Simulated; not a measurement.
The numbers below are computed, except where a source is named.
Problem. The mean radii <r> (bohr) of the occupied orbitals of an atom or ion are listed with their occupations. Code: a radial shooting solver on a logarithmic mesh with Libxc functionals. Model: non-relativistic Kohn-Sham, r2SCAN, spin-polarised, spherical densities, point nucleus; meta-GGA in the generalised Kohn-Sham scheme.

| orbital | occ. | <r> |
|---|---|---|
| 1s up | 1 | 0.01511 |
| 1s down | 1 | 0.01511 |
| 2s up | 1 | 0.06305 |
| 2s down | 1 | 0.06305 |
| 2p up | 3 | 0.05313 |
| 2p down | 3 | 0.05313 |
| 3s up | 1 | 0.1559 |
| 3s down | 1 | 0.1559 |
| 3p up | 3 | 0.1476 |
| 3p down | 3 | 0.1476 |
| 3d up | 5 | 0.1275 |
| 3d down | 5 | 0.1275 |
| 4s up | 1 | 0.3272 |
| 4s down | 1 | 0.3272 |
| 4p up | 3 | 0.3254 |
| 4p down | 3 | 0.3254 |
| 4d up | 5 | 0.3189 |
| 4d down | 5 | 0.3189 |
| 4f up | 7 | 0.3004 |
| 4f down | 7 | 0.3004 |
| 5s up | 1 | 0.6632 |
| 5s down | 1 | 0.6627 |
| 5p up | 3 | 0.6865 |
| 5p down | 3 | 0.6859 |
| 5d up | 5 | 0.7484 |
| 5d down | 5 | 0.7479 |
| 6s up | 1 | 1.528 |
| 6s down | 1 | 1.536 |
| 6p up | 3 | 1.738 |
| 6p down | 3 | 1.740 |
| 5f up | 7 | 1.022 |
| 5f down | 5 | 1.027 |
| 7s up | 1 | 4.777 |
| 6d up | 1 | 3.542 |

Name the element and its charge. Open shells, if any, are filled with parallel spins first.

Solution. Z = 100, fermium, charge 0: Fm in [Rn] 5f12 7s1 6d1. The 1s radius gives Z: for a bare nucleus <r> = 1.5/Z, 0.015 bohr for Z = 100, and screening makes it slightly larger (0.01511 here). The occupations add up to 100, and the charge is Z minus that.

Run time: the run behind this took 0.37 s of wall time on one thread (processor not recorded).
